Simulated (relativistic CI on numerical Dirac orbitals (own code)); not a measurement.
**Line list: Forbidden lines, Cm LXXXIX**

Computed by Dirac-Coulomb-Breit CI, orbitals from a KLI potential per configuration, model QED (radiative potential, 1s self-energy scaled to tabulated hydrogen-like ionisation energies), unscaled Slater integrals (own radial code, finite nucleus).

Configurations in the expansion (outside the closed core 1s2): 2s²2p⁴, 2s2p⁵, 2p⁶, 2s²2p³3s, 2s²2p³3p, 2p⁵3s, 2s²2p³3d, 2p⁵3p, 2p⁵3d, 2s2p⁴3s, 2s2p⁴3p, 2s2p⁴3d, 2s²2p³4s, 2s²2p³4p, 2s²2p³4d, 2s²2p³4f, 2s²2p²3s², 2s²2p²3s3p, 2s²2p³5s, 2s²2p²3s3d, 2s²2p³5p, 2s²2p²3p², 2s²2p³5d, 2s²2p³5f, 2s²2p³5g, 2s²2p²3p3d, 2s2p⁴4s, 2s2p⁴4p, 2s2p³3s², 2s²2p²3d², 2s2p⁴4d, 2s2p⁴4f, 2s2p³3s3p, 2s2p³3s3d, 2s2p³3p², 2s2p³3p3d. Levels of other configurations are missing.

```tsv
λ vac (nm)	Lower	Upper	Type	A (s⁻¹)	gf	Branching (%)
0.05621	2s²2p⁴ ³P2 [1]	2s2p⁴3d ³F4 [133]	E2	4.40e+13	1.88e-02	9.7
0.05655	2s²2p⁴ ³P2 [1]	2s2p⁴3d ³P0 [129]	E2	8.77e+13	4.20e-03	3.2
0.05665	2s²2p⁴ ³P2 [1]	2s²2p³4f ³F3 [125]	E2	3.71e+13	1.25e-02	4.8
0.05666	2s²2p⁴ ³P2 [1]	2s2p⁴3d ³F4 [124]	E2	6.95e+13	3.01e-02	20.9
0.05687	2s²2p⁴ ¹S0 [2]	2s²2p³4f ¹D2 [127]	E2	3.03e+13	7.35e-03	3.6
0.05700	2s²2p⁴ ³P2 [1]	2s2p⁴3d ³D1 [114]	E2	3.43e+13	5.01e-03	8.6
0.05700	2s²2p⁴ ³P2 [1]	2s2p⁴3d ³D2 [113]	E2	1.55e+13	3.76e-03	3.3
0.05700	2s²2p⁴ ³P2 [1]	2s2p⁴3d ³P0 [112]	E2	2.97e+13	1.45e-03	2.3
0.05704	2s²2p⁴ ³P2 [1]	2s2p⁴3d ³F3 [111]	E2	1.82e+13	6.20e-03	9.6
0.05705	2s²2p⁴ ³P2 [1]	2s2p⁴3d ³D2 [110]	E2	2.49e+13	6.06e-03	4.9
0.05724	2s²2p⁴ ¹S0 [2]	2s2p⁴3d ³D2 [113]	E2	1.90e+13	4.66e-03	4.0
0.05729	2s²2p⁴ ¹S0 [2]	2s2p⁴3d ³D2 [110]	E2	2.46e+13	6.06e-03	4.8
0.05733	2s²2p⁴ ³P2 [1]	2s²2p³4p ³P0 [103]	E2	7.87e+12	3.88e-04	5.1
0.05740	2s²2p⁴ ³P2 [1]	2s²2p³4p ³P1 [101]	E2	4.51e+12	6.68e-04	2.6
0.05744	2s²2p⁴ ³P2 [1]	2s2p⁴3d ⁵D3 [96]	E2	2.35e+13	8.14e-03	5.4
0.05744	2s²2p⁴ ³P2 [1]	2s2p⁴3d ⁵D2 [95]	E2	1.11e+13	2.75e-03	5.1
0.05744	2s²2p⁴ ³P2 [1]	2s2p⁴3d ³F4 [94]	E2	4.27e+13	1.90e-02	49.3
0.05919	2s²2p⁴ ³P2 [1]	2s²2p³3p ¹D2 [60]	E2	2.87e+12	7.53e-04	6.9
0.05935	2s²2p⁴ ¹S0 [2]	2s²2p³3p ³D2 [62]	E2	5.71e+12	1.51e-03	17.4
0.05939	2s²2p⁴ ³P2 [1]	2s²2p³3p ³D3 [56]	E2	3.87e+12	1.43e-03	12.8
0.05939	2s²2p⁴ ³P2 [1]	2s²2p³3p ³F4 [55]	E2	6.90e+12	3.28e-03	21.1
0.05940	2s²2p⁴ ³P2 [1]	2s²2p³3p ¹P1 [54]	E2	4.19e+12	6.65e-04	13.3
0.05943	2s²2p⁴ ³P2 [1]	2s²2p³3p ³P2 [53]	E2	2.60e+12	6.89e-04	8.5
0.05944	2s²2p⁴ ³P2 [1]	2s²2p³3p ⁵P3 [51]	E2	2.91e+12	1.08e-03	9.6
0.07716	2s²2p⁴ ³P2 [1]	2s²2p³3p ³P0 [18]	E2	1.33e+13	1.19e-03	32.8
0.07718	2s²2p⁴ ³P1 [3]	2s²2p³3p ¹D2 [60]	E2	2.25e+12	1.01e-03	5.4
0.07723	2s²2p⁴ ³P1 [3]	2s²2p³3p ³P1 [57]	E2	3.47e+12	9.32e-04	8.8
0.07726	2s²2p⁴ ¹D2 [4]	2s²2p³3p ¹D2 [60]	E2	6.46e+12	2.89e-03	15.6
0.07731	2s²2p⁴ ¹D2 [4]	2s²2p³3p ³P1 [57]	E2	4.66e+12	1.25e-03	11.7
0.07756	2s²2p⁴ ³P2 [1]	2s²2p³3p ³P1 [16]	E2	5.26e+12	1.42e-03	18.6
0.07756	2s²2p⁴ ³P2 [1]	2s²2p³3p ³D3 [15]	E2	5.24e+12	3.31e-03	18.4
0.07760	2s²2p⁴ ¹D2 [4]	2s²2p³3p ³D3 [56]	E2	1.54e+12	9.76e-04	5.1
0.07760	2s²2p⁴ ³P1 [3]	2s²2p³3p ³P2 [53]	E2	2.23e+12	1.01e-03	7.3
0.07760	2s²2p⁴ ¹D2 [4]	2s²2p³3p ³F4 [55]	E2	2.60e+12	2.11e-03	7.9
0.07762	2s²2p⁴ ³P1 [3]	2s²2p³3p ⁵P3 [51]	E2	1.48e+12	9.35e-04	4.9
0.07780	2s²2p⁴ ¹S0 [2]	2s²2p³3p ³P2 [17]	E2	2.65e+12	1.20e-03	9.5
0.07799	2s2p⁵ ³P°2 [5]	2s2p⁴3p ⁵D°4 [84]	E2	2.38e+12	1.95e-03	3.7
0.08457	2s²2p⁴ ³P1 [3]	2s²2p³3p ³D1 [37]	E2	3.19e+12	1.03e-03	40.8
0.08467	2s²2p⁴ ¹D2 [4]	2s²2p³3p ³D1 [37]	E2	3.19e+12	1.03e-03	40.8
0.08472	2s²2p⁴ ¹D2 [4]	2s²2p³3p ³P2 [36]	E2	4.26e+12	2.29e-03	32.3
0.08506	2s²2p⁴ ³P2 [1]	2s²2p³3p ³P1 [14]	E2	6.24e+12	2.03e-03	84.7
0.08506	2s²2p⁴ ³P2 [1]	2s²2p³3p ³D2 [13]	E2	8.65e+12	4.69e-03	74.9
0.08514	2s²2p⁴ ³P1 [3]	2s²2p³3p ³F2 [34]	E2	5.56e+12	3.02e-03	76.7
0.08516	2s²2p⁴ ¹D2 [4]	2s²2p³3p ³F3 [35]	E2	7.36e+12	5.60e-03	79.8
0.08560	2s²2p⁴ ¹S0 [2]	2s²2p³3p ³D2 [13]	E2	2.39e+12	1.31e-03	20.7
```

Terms are leading LS components. Brackets give the number of a level in order of energy, since labels repeat. The list gives strong lines, with weight on those to low levels, among the lowest 398 of 1883 levels, so that lines to higher ones, which can be the strongest, are missing. Levels whose partners in the same complex of configurations lie outside the list can be far off, and so can their lines. Rates are taken at the computed energies, electric ones in the length gauge.

At this charge energies of transitions that change n are usually good to better than 1 %, and those within a shell (Δn = 0) to a few per cent.

LS names give the leading component of a level, which can be under half, so a name can repeat, a term be missing and a line seem to break the LS rules.

Cost: the run behind this took 4.7 s of wall time on one thread (processor not recorded).
